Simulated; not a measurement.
Problem. Charge is removed step by step from the 2p up level of the titanium ion Ti17+, starting from [He] 2s2 2p(up 1, down 0). Code: a radial shooting solver on a logarithmic mesh with Libxc functionals. Model: scalar-relativistic Kohn-Sham, PBE, spin-polarised, spherical densities, point nucleus. At the starting occupation the eigenvalue is -1174.7 eV. Estimate the energy to remove one whole electron from this level, the eigenvalue at the end, and how far E(n) bends from a straight line.

Solution. Delta-SCF 1216.8 eV; final eigenvalue -1258.8 eV; the deviation from the straight line is -10.518 eV at 0.5 electron removed, the largest on the grid computed. Slater's transition state (half an electron removed) gives 1217.0 eV. Integrating minus the eigenvalue over the occupation (Janak's theorem) gives 1216.9 eV. In this scalar-relativistic scheme the density is built from large components alone, so the theorem holds only approximately. The mean slope of the eigenvalue, de/dn, is 84.1 eV per electron. Ionisation energy of Ti17+ in the NIST Atomic Spectra Database: 1220.3 eV (semi-empirical).

Time and hardware: 5 timed runs behind this took 0.1 s of wall time each, on one thread of Arm Neoverse N1. The hosts were shared, so the times are rough.
